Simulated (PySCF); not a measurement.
# Trend along the halogens: MC cations

PBE0 with double-zeta basis sets in PySCF, for the lowest determinant that a PBE0 search found; no spin–orbit coupling. De refers to high-spin ground-configuration atoms (the charge goes to the atom of lower measured ionisation energy or higher electron affinity, which is not always the lowest computed limit). A positive dipole points towards C; it is taken about the centre of mass and depends on that origin.

```tsv
M	basis	charged atom	state (unpaired electrons)	Re (Å)	ωe (cm⁻¹)	De (eV)	μ (D)
F	aug-cc-pVDZ	C+	singlet (closed shell)	1.163	1765	7.73	1.07
Cl	cc-pVDZ/cc-pV(D+d)Z	C+	singlet (closed shell)	1.542	1224	6.74	-0.04
Br	cc-pVDZ/cc-pVDZ-PP	C+	singlet (closed shell)	1.700	1001	6.23	0.40
I	aug-cc-pVDZ/aug-cc-pVDZ-PP	I+	singlet (closed shell)	1.915	848	4.89	0.11
At	cc-pVDZ-PP/cc-pVDZ	At+	singlet (closed shell)	2.008	780	n/a	0.05
```

The shortest bond is that of CF⁺ (1.163 Å), the longest that of AtC⁺ (2.008 Å).

The rows differ in basis set, which adds steps of its own.

Relativity is treated differently too: F no relativity; Cl no relativity; Br scalar-relativistic core potentials; I scalar-relativistic core potentials; At scalar-relativistic core potentials.

De is n/a where a free atom or ion gave no sound limit at this level.

Down a group bonds as a rule get longer and wavenumbers fall, partly through the reduced mass; this series shows no clear exception.

These are scalar-relativistic numbers at best; spin–orbit coupling would shift them, the dissociation energy most. For an ion De counts to the pair picked by the measured ionisation energies or electron affinities, which need not be the lowest pair at this level.
